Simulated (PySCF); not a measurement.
## Electron correlation in Zr (zirconium, neutral)

[Kr] 4d2 5s2, high-spin 3F determinant. Calculation: PySCF 2.14, in ANO-RCC-VTZP (7s6p4d2f1g, 68 functions); the spin-free X2C one-electron Hamiltonian (Gaussian nucleus). Frozen: [Ar] 3d10; 12 electrons correlated.

```tsv
level	correlation energy (mhartree)
CCSD	-329.27
(T)	-12.72
CCSD(T)	-341.99
```

Diagnostics: T1 = 0.020, D1 = 0.0813, largest double amplitude 0.103.

Q: Is a single reference adequate?

A: Mostly. T1 lies below 0.03, but a double amplitude of this size points to a near-degeneracy that CCSD handles and MP2 describes poorly.
